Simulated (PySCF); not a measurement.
Method: PBE0-D3(BJ)/def2-TZVP // PBE0-D3(BJ)/def2-SVP run with PySCF. All species are isolated molecules in the gas phase. One relaxed conformer stands for a flexible species; it need not be the lowest. Excitations are Tamm–Dancoff values on a coarser integration grid. The basis has no diffuse functions, so Rydberg states are missing or too high.

Reference species (SMILES): `Bc1cc2cccccc-2c1` (neutral, multiplicity 1).

The S1 excitation (TDA) is 2.10 eV. The T1 excitation (TDA) is 1.58 eV.

Changed species: `c12cccc-1ccc(cc2)B`.

Task: Predict the effect on the S1 excitation (TDA) and T1 excitation (TDA).

Result: the S1 excitation (TDA) falls by 0.04 eV, to 2.06 eV; the T1 excitation (TDA) falls by 0.11 eV, to 1.47 eV.
